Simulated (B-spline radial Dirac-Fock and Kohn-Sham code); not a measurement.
**Widths and yields of inner-shell holes in Pu**

System: neutral plutonium, 1s2 2s2 2p6 3s2 3p6 3d10 4s2 4p6 4d10 4f14 5s2 5p6 5d10 5f5 6s2 6p6 7s2 7p1 (not the ground configuration).

Input of the calculation (task.json; shells as n, l, electrons):

```json
{"items": [{
  "Z": 94,
  "q": 0,
  "cfg": [[1, 0, 2], [2, 0, 2], [2, 1, 6], [3, 0, 2], [3, 1, 6], [3, 2, 10], [4, 0, 2], [4, 1, 6], [4, 2, 10], [4, 3, 14], [5, 0, 2], [5, 1, 6], [5, 2, 10], [5, 3, 5], [6, 0, 2], [6, 1, 6], [7, 0, 2], [7, 1, 1]],
  "A": 244,
  "rrms": 5.8948,
  "do": ["binding", "quiet", "decay"],
  "holes": ["K", "L1", "L2", "L3", "M1", "M2", "M3", "M4", "M5", "N1", "N2", "N3", "N4", "N5", "N6", "N7"]
}]}
```

Launch: `python xray_run.py task.json out`

Calculated with a B-spline atomic structure program, using independent-particle rates on relativistic LDA orbitals of the hole state (multipoles up to L = 3, Coulomb Auger matrix elements, transition energies from Dirac-Fock).

Partial widths are in eV. Coster-Kronig decay leaves a hole in the same principal shell; its rates are the weakest part of the model, often 1.5 to 2.5 times too large and more for N holes. Holes without an open Auger channel, or with an unreliable SCF state, are not listed.

```tsv
hole	radiative	Auger	Coster-Kronig	total	fluorescence yield	lifetime (fs)
K	99.0	2.13	0	101	0.979	0.00651
L1	2.74	2.27	11.6	16.6	0.166	0.0397
L2	4.72	3.13	2.56	10.4	0.453	0.0633
L3	3.96	4.70	0	8.65	0.457	0.0761
M1	0.132	1.70	17.9	19.8	0.00668	0.0333
M2	0.143	1.80	13.2	15.1	0.00943	0.0435
M3	0.160	2.55	8.45	11.2	0.0143	0.0590
M4	0.209	3.49	0.306	4.00	0.0521	0.165
M5	0.192	3.74	0	3.93	0.0490	0.168
N1	0.00792	0.475	14.4	14.8	0.000534	0.0443
N2	0.00983	0.510	12.5	13.0	0.000755	0.0506
N3	0.00692	0.578	9.60	10.2	0.000679	0.0646
N4	0.00466	0.695	5.79	6.49	0.000719	0.101
N5	0.00359	0.795	5.35	6.15	0.000583	0.107
N6	0.000149	0.357	0.000249	0.357	0.000416	1.84
N7	0.000134	0.411	0	0.412	?	?
```

**Question.** What are the fluorescence yield and the lifetime of the N7 hole?

**Answer.** The yield is the radiative width over the total, 0.000326, and the lifetime is ħ/Γ = 1.60 fs.
